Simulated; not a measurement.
Kinetic energies: the exact non-interacting value of the Kohn-Sham orbitals and orbital-free approximations, in hartree. Species: C4+ [He]; Fr+ [Rn]. All-electron calculation, non-relativistic Kohn-Sham, exchange-only B88, spin-polarised, spherical densities, point nucleus. Program: a radial shooting solver on a logarithmic mesh with Libxc functionals. Every spin shell is full or empty, so the densities are truly spherical. Functionals are evaluated on that one density, not self-consistently.

| functional | C4+ | Fr+ |
|---|---|---|
| exact | 32.3394 | 22475.8 |
| Thomas-Fermi | 29.435 | 21469 |
| von Weizsacker | 32.339 | 7733.7 |
| TF + vW | 61.774 | 29203 |
| TF + vW/9 | 33.028 | 22329 |
| TF + vW/5 | 35.902 | 23016 |
| LC94 | 32.881 | 22485 |
| APBEK | 32.839 | 22490 |
| revAPBEK | 33.126 | 22519 |
| Perdew 92 | 33.035 | 22330 |
| Thakkar | 32.955 | 22299 |
| Pearson | 31.414 | 22296 |
| LKT | 52.304 | 25943 |
| DePristo-Kress | 33.054 | 22434 |
| Ernzerhof | 34.241 | 22374 |

Time and hardware: of two timed runs behind this, the shorter took 0.1 s of wall time and the longer 0.43 s, on one thread (processor not recorded).
